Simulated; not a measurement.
Values are calculated unless marked as measured or tabulated.
Species: Sg II. Configuration: [Rn] 5f14 6d3 7s2 (the NIST ground configuration).

Level of theory: scalar-relativistic Kohn-Sham, B86b exchange with PBE correlation, spin-polarised, spherical densities, finite nucleus; open shells are filled with parallel spins first (spin-orbit coupling, left out, can overturn this in heavy ions); Fermi nuclear charge, rms radius 5.97 fm (estimated from 0.836 A^(1/3) + 0.57 fm) (a radial shooting solver on a logarithmic mesh with Libxc functionals).

Energy parts (eV):
total: -1100875.48
kinetic: 1394671.72
electron-nucleus: -2877156.76
Hartree: 398376.33
exchange-correlation: -16766.77

Orbitals (lengths in bohr, moments of r in powers of bohr; r(90%) holds 90 % of the orbital's charge):
\begin{tabular}{lrrrr}
orbital & occ. & eigenvalue (eV) & <1/r> & r(90%) \\ \hline
1s up & 1 & -165721.4 & 163.2 & 0.0205 \\
1s down & 1 & -165721.4 & 163.2 & 0.0205 \\
2s up & 1 & -32856.03 & 38.56 & 0.0718 \\
2s down & 1 & -32855.96 & 38.56 & 0.0718 \\
2p up & 3 & -25612.55 & 29.09 & 0.0734 \\
2p down & 3 & -25612.49 & 29.09 & 0.0734 \\
3s up & 1 & -8667.951 & 13.93 & 0.174 \\
3s down & 1 & -8667.935 & 13.93 & 0.174 \\
3p up & 3 & -6717.373 & 11.35 & 0.189 \\
3p down & 3 & -6717.356 & 11.35 & 0.189 \\
3d up & 5 & -5389.021 & 10.31 & 0.179 \\
3d down & 5 & -5388.982 & 10.31 & 0.179 \\
4s up & 1 & -2397.637 & 6.108 & 0.362 \\
4s down & 1 & -2397.588 & 6.108 & 0.362 \\
4p up & 3 & -1764.707 & 5.115 & 0.403 \\
4p down & 3 & -1764.663 & 5.115 & 0.403 \\
4d up & 5 & -1258.440 & 4.597 & 0.425 \\
4d down & 5 & -1258.387 & 4.597 & 0.425 \\
4f up & 7 & -766.9341 & 4.250 & 0.421 \\
4f down & 7 & -766.8852 & 4.250 & 0.421 \\
5s up & 1 & -587.9428 & 2.864 & 0.712 \\
5s down & 1 & -587.8204 & 2.864 & 0.712 \\
5p up & 3 & -381.2221 & 2.389 & 0.821 \\
5p down & 3 & -381.1208 & 2.389 & 0.821 \\
5d up & 5 & -202.4445 & 2.022 & 0.957 \\
5d down & 5 & -202.3477 & 2.023 & 0.956 \\
5f up & 7 & -38.9715 & 1.519 & 1.34 \\
5f down & 7 & -38.6475 & 1.525 & 1.32 \\
6s up & 1 & -99.9360 & 1.242 & 1.53 \\
6s down & 1 & -99.2864 & 1.248 & 1.52 \\
6p up & 3 & -49.9001 & 0.9482 & 1.97 \\
6p down & 3 & -48.5985 & 0.9567 & 1.96 \\
6d up & 3 & -12.5716 & 0.5959 & 3.27 \\
6d down & 0 & -10.8172 & 0.5894 & 3.38 \\
7s up & 1 & -14.8103 & 0.4565 & 3.97 \\
7s down & 1 & -13.3142 & 0.4433 & 4.11 \\
\end{tabular}

The highest occupied level is 6d up at -12.572 eV. The density falls to 0.001 e/bohr^3 at r = 4.44 bohr. Summed over all electrons, <r^2> = 72.01 bohr^2, which gives a Langevin (diamagnetic) susceptibility term of -57 x 10^-6 cm^3/mol. Spin moment in Bohr magnetons: 3. The spin density at the nucleus is -10.16 e/bohr^3 (1s -0.03, 2s -4.05, 3s 1.59, 4s 2.43, 5s 0.95, 6s -80.97, 7s 69.93). The electron density at the nucleus is 2.342e+07 e/bohr^3 (large components only). For comparison, the ionisation energy in NIST's Atomic Spectra Database is 17.1 eV (semi-empirical). In exact Kohn-Sham theory the highest level is minus the ionisation energy, but local and semilocal functionals leave it too shallow, through self-interaction and a potential that decays too fast; potentials with the right tail come closer.

The run behind this took 0.37 s (wall time) on one thread (processor not recorded).
